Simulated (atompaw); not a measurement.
# Pseudopotential generation for Al: PAW (atompaw), PBEsol, non-relativistic.

atompaw 4.2.0.5 input, output lines left out:

```
Al 13
GGA-PBESOL loggrid 1500 logderivrange -3 5 201
3 3 0 0 0 0
3 0 1.75
3 1 1.25
0 0 0
c
c
v
c
v
1
1.90 1.50 1.80 1.55
y
0.15
n
y
0.85
n
bloechl sinc
2 1 troulliermartins
```

All-electron outer shells of the reference configuration (PBEsol, non-relativistic, ld1.x):

```csv
shell,level (eV),outermost node (bohr),outermost maximum (bohr)
2p,-70.04,–,0.43
3s,-7.91,0.80,2.09
3p,-2.87,0.82,2.64
```

Question: Does the generator finish with these settings?

Answer: No. atompaw 4.2.0.5 stopped with "atompaw: The overlap operator has at least one negative eigenvalue!": the overlap operator built from these waves and projectors is not positive definite.

Timing: the atompaw run behind this lasted 0.19 s of wall time on one thread (processor not recorded).
